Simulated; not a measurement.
Start from `C=[C](C)[AlH][CH3]` and change one atom or group to get `C=C(C)F`.

PBE0-D4/def2-TZVP geometries, multiplicity 1. Each molecule was computed in one conformer, which needn't be the lowest.

```tsv
property	`C=[C](C)[AlH][CH3]`
HOMO–LUMO gap (PBE/def2-TZVPP) / eV	4.29
size of the dipole moment (B3LYP/def2-TZVPP) / D	0.86
HOMO energy (PBE0/def2-TZVPP) / eV	-7.49
LUMO energy (PBE/def2-TZVPP) / eV	-1.98
HOMO–LUMO gap (ωB97M-V/def2-TZVPP) / eV	10.23
HOMO energy (ωB97M-V/def2-TZVPP) / eV	-9.72
```

Problem. What does the change do to each property? (Estimate.)

Solution. The program gave:
| property | `C=C(C)F` | shift |
| --- | --- | --- |
| HOMO–LUMO gap (PBE/def2-TZVPP) / eV | 5.58 | 1.29 |
| size of the dipole moment (B3LYP/def2-TZVPP) / D | 1.56 | 0.70 |
| HOMO energy (PBE0/def2-TZVPP) / eV | -7.33 | 0.16 |
| LUMO energy (PBE/def2-TZVPP) / eV | -0.52 | 1.46 |
| HOMO–LUMO gap (ωB97M-V/def2-TZVPP) / eV | 12.24 | 2.01 |
| HOMO energy (ωB97M-V/def2-TZVPP) / eV | -9.60 | 0.12 |

With PBE0 the HOMO rises by 0.16 eV and the LUMO rises by 1.67 eV, so the gap widens by about 1.51 eV. PBE moves the HOMO by 0.17 eV and ωB97M-V by 0.12 eV. Dipoles are sizes alone; their direction can turn.

B3LYP here is the variant with VWN-RPA as its local correlation; programs differ in this.

Positive LUMOs are unbound, so they and the gaps depend on the basis.

Wall-clock times of runs on species here (9 to 14 atoms): PBE0-D4/def2-TZVPP single point (2 runs), 1.4 to 2.6 s each; B97M-V/def2-TZVPP single point, 4.1 s; wB97M-V/def2-TZVPP single point (2 runs), 5.5 to 11 s each; PBE0-D4/def2-TZVP relaxation (2 runs), 11 to 35 s each; PBE0-D4/def2-TZVP vibrational analysis, 53 s. They ran on 4 threads of Arm Neoverse V1 or Arm Neoverse V2. The hosts were shared, and the program was a development build.
